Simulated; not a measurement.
The gradient vanishes at this geometry of [HfF5]−.

```xyz
6

Hf     0.0000     0.0000     0.0000
F      2.0119     0.0000     0.0000
F      0.6217     1.9135     0.0000
F     -1.6276     1.1826     0.0000
F     -1.6276    -1.1826     0.0000
F      0.6217    -1.9135     0.0000
```
Charge -1, spin multiplicity 1.

Is this stationary point a minimum or a saddle point for PBE0/def2-TZVPD with def2 ECPs, restricted as run? Give the evidence from the Hessian.

Saddle of order 2, 210i, 210i cm⁻¹. Harmonic wavenumbers (cm⁻¹): 210i, 210i, 154, 290, 291, 380 (the lowest ones). The lowest imaginary mode moves mainly F2, F3, F6. Stepping along it and relaxing lowers the energy by 88.9 kcal/mol: the bonds are kept, in a shape that is square pyramidal (that point against this one: F–Hf 1.94/1.97 against 2.01 Å; sorted bond angles differing by up to 39°), and the point group is then C4v (first-order saddle, 69i cm⁻¹). Further pushes lead 1.99 kcal/mol lower still, to a minimum (same bonds, trigonal bipyramidal; D3h). Spin–orbit coupling is left out, which matters for heavy atoms.
